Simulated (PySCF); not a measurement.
Molecule: `C1[CH]([GeH2][PH2])CC1`, C4H11GeP.

Molfile (atoms numbered from 1):
```
C4H11GeP
     RDKit          3D

 17 17  0  0  0  0  0  0  0  0999 V2000
    3.6061    0.3700    0.6566 P   0  0  0  0  0  0  0  0  0  0  0  0
    1.4957   -0.4643    1.1824 Ge  0  0  0  0  0  4  0  0  0  0  0  0
    0.2223   -0.3364   -0.2993 C   0  0  0  0  0  0  0  0  0  0  0  0
   -1.2558   -0.6610    0.0430 C   0  0  0  0  0  0  0  0  0  0  0  0
   -1.6568    0.7806   -0.3363 C   0  0  0  0  0  0  0  0  0  0  0  0
   -0.1917    1.1024   -0.7017 C   0  0  0  0  0  0  0  0  0  0  0  0
    3.6918   -0.3755   -0.5599 H   0  0  0  0  0  0  0  0  0  0  0  0
    3.0763    1.5272    0.0050 H   0  0  0  0  0  0  0  0  0  0  0  0
    1.6662   -1.9284    1.6428 H   0  0  0  0  0  0  0  0  0  0  0  0
    0.9557    0.3635    2.3707 H   0  0  0  0  0  0  0  0  0  0  0  0
    0.6210   -0.9296   -1.1364 H   0  0  0  0  0  0  0  0  0  0  0  0
   -1.6991   -1.4445   -0.5894 H   0  0  0  0  0  0  0  0  0  0  0  0
   -1.4539   -0.9329    1.0920 H   0  0  0  0  0  0  0  0  0  0  0  0
   -2.0591    1.3748    0.4970 H   0  0  0  0  0  0  0  0  0  0  0  0
   -2.3648    0.8548   -1.1744 H   0  0  0  0  0  0  0  0  0  0  0  0
    0.2636    1.9121   -0.1087 H   0  0  0  0  0  0  0  0  0  0  0  0
   -0.0232    1.3389   -1.7627 H   0  0  0  0  0  0  0  0  0  0  0  0
  1  2  1  0
  2  3  1  0
  3  4  1  0
  4  5  1  0
  5  6  1  0
  6  3  1  0
  1  7  1  0
  1  8  1  0
  2  9  1  0
  2 10  1  0
  3 11  1  0
  4 12  1  0
  4 13  1  0
  5 14  1  0
  5 15  1  0
  6 16  1  0
  6 17  1  0
M  END
```

Geometry PBE0-D3(BJ)/def2-SVP throughout; GIAO in PySCF 2.14.0 with density-fitted response routines, gas phase, one conformer, non-relativistic; equivalent atoms averaged; basis pcSseg-1.

For orientation, KT3 gives these absolute shieldings σ: P1 597.1, C4/C6 153.3, C5 158.9, C3 153.9, H9/H10 27.38, H12/H17 28.81, H15 29.11, H14 29.11, H11 29.16 ppm.

A run gave: P1 557.2, C4/C6 147.0, C5 153.7, C3 145.1, H9/H10 27.27, H12/H17 28.91, H15 29.22, H14 29.21, H11 29.25 ppm (absolute shieldings σ).

Which functional was used in that run?
A. mPW1PW91
B. BLYP
C. WP04
D. B97-2
E. HF

Results:

B. P1 tells them apart best: BLYP gives 557.2, HF gives 631.7, WP04 gives 536.1, B97-2 gives 596.2, mPW1PW91 gives 597.5 ppm.

Wall-clock times with 17 atoms in the input: HF/pcSseg-1 NMR shielding, 15 s; B97-2/pcSseg-1 NMR shielding, 26 s; mPW1PW91/pcSseg-1 NMR shielding, 26 s; WP04/pcSseg-1 NMR shielding, 27 s; BLYP/pcSseg-1 NMR shielding, 35 s; KT3/pcSseg-1 NMR shielding, 41 s. They ran on one thread (processor not recorded). This isn't a like-for-like benchmark.
